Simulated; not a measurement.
A set of 12 reactions (hydrogenolysis), with CCSD(T)/CBS values in kJ/mol:

```csv
reaction,ΔE
`O/C([SiH3])=C\I` + H₂ → `[SiH3]/C=C/I` + H₂O,-76.8
`[SiH3][Sn]([SiH3])([Cl])[Cl]` + H₂ → `[SiH3][SnH]([Cl])[Cl]` + SiH₄,18.9
`N[SiH2]B(O)O` + H₂ → `OB(O)[SiH3]` + NH₃,29.8
`CO[Si](N)(O)F` + H₂ → `CO[SiH](O)F` + NH₃,52.1
`[F][Al]([SbH2])[CH2]Cl` + H₂ → `[F][AlH][SbH2]` + `CCl`,-11.6
`N[SiH]1BCC1` + H₂ → `B1CC[SiH2]1` + NH₃,28.5
`O=C(O)[Se][GaH2]` + H₂ → `O=C(O)[SeH]` + `[GaH3]`,105.4
`CC(F)CO` + H₂ → `CC(C)F` + H₂O,-106.2
`CN1BC1[SiH3]` + H₂ → `CN1BC1` + SiH₄,-23.2
`O=C(O)[Se][GaH2]` + H₂ → `[GaH2][SeH]` + `O=CO`,-44.5
`C[O][In]([F])[Br]` + H₂ → `C[O][InH][Br]` + H–F,17.0
`N[Si](O)(S)Cl` + H₂ → `N[SiH](O)S` + HCl,90.8
```

Computed with an electronic-structure code on PBE0-D4/def2-TZVP structures; ΔE is electronic, products minus reactants. CCSD(T)/CBS is the MP2 limit (def2-TZVPP, def2-QZVPP) plus CCSD(T) − MP2 in def2-TZVPP, frozen cores. This one scheme is used for every species. Double bonds are as drawn, so ΔE can hold a change between cis and trans. DFT in def2-TZVPP. B3LYP here is the variant with VWN-RPA as its local correlation; programs differ in this. Elements past krypton have def2 core potentials. For Br, Ga, I, In, Sb, Se, Sn outer-core shells are correlated without core-valence functions, which leaves a few kJ/mol of doubt a bond. Scalar relativity is left out up to krypton. One conformer a species, not always the lowest. Close contacts that the SMILES don't draw, and that count in the energies: Cl···Al 2.49 Å in `[F][Al]([SbH2])[CH2]Cl`; Ga···O 2.18 Å in `O=C(O)[Se][GaH2]`.

(1) Give the mean, mean absolute and largest difference (level minus CCSD(T)/CBS, kJ/mol) for: r2SCAN-D4, B3LYP-D4, ωB97X-V, B2PLYP, PBE, r2SCAN, PBE0, B3LYP, MP2/def2-TZVPP, HF/def2-QZVPP, MP2/def2-QZVPP, SCS-MP2/def2-QZVPP, HF/CBS(def2), CCSD/CBS(def2). (Best estimate.)

The largest T1 diagnostic in the set is 0.016, for `O=CO` (customary mark 0.02).

CCSD(T)/CBS is a level of theory with its own doubt, and the functionals carry their triple-zeta basis error, so these figures describe this set and don't rank the functionals.

Results:

(1) The program gave:
```
             level   mean  mean absolute  largest
         r2SCAN-D4    5.3            5.8     15.9
          B3LYP-D4    0.1            3.4    -11.0
           ωB97X-V   -1.4            5.2    -13.7
            B2PLYP   -4.3            5.9    -12.5
               PBE   -2.3            6.6     15.2
            r2SCAN    3.8            4.8     14.7
              PBE0   -6.0            7.5    -15.8
             B3LYP   -9.5           10.8    -24.0
    MP2/def2-TZVPP    3.7            4.1      9.3
     HF/def2-QZVPP  -22.5           22.5    -45.6
    MP2/def2-QZVPP    5.1            5.4      9.8
SCS-MP2/def2-QZVPP   -0.6            2.1     -4.8
      HF/CBS(def2)  -22.5           22.5    -45.6
    CCSD/CBS(def2)   -5.2            5.2    -10.1
```

Wall-clock times of runs on species here (2 to 13 atoms): PBE0-D4/def2-TZVPP single point (32 runs), 0.05 to 9 s each; r2SCAN-D4/def2-TZVPP single point (32 runs), 0.2 to 11 s each; wB97X-V/def2-TZVPP single point (32 runs), 0.15 to 19 s each; PBE0-D4/def2-TZVP relaxation (32 runs), 0.15 to 84 s each; MP2/def2-QZVPP single point (23 runs), 6.5 to 47 s each; PBE0-D4/def2-TZVP vibrational analysis (31 runs), 0.15 s to 5.4 min each. They ran on 2 to 4 threads of various AMD EPYC, Arm Neoverse and Intel Xeon processors (where recorded). Some hosts were shared with other jobs. The program was a development build.
